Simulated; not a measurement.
Q: The plutonium ion Pu3+ is in [Rn] 5f5. Calculated with a radial shooting solver on a logarithmic mesh with Libxc functionals: scalar-relativistic Kohn-Sham, PBE, spin-polarised, spherical densities, finite nucleus; Fermi nuclear charge, rms radius of each element as measured or else 0.836 A^(1/3) + 0.57 fm. Open shells are filled with parallel spins first. One electron is removed from 5f, 5d, 6p, 6s in turn, with full relaxation. Which removal costs least, and what does each cost?

A: 5f 36.783 eV; 6p 52.143 eV; 6s 80.064 eV; 5d 140.48 eV. The 5f electron leaves first.

Cost: 5 timed runs behind this took 0.25 to 0.26 s of wall time each (median 0.26 s), on one thread (processor not recorded).
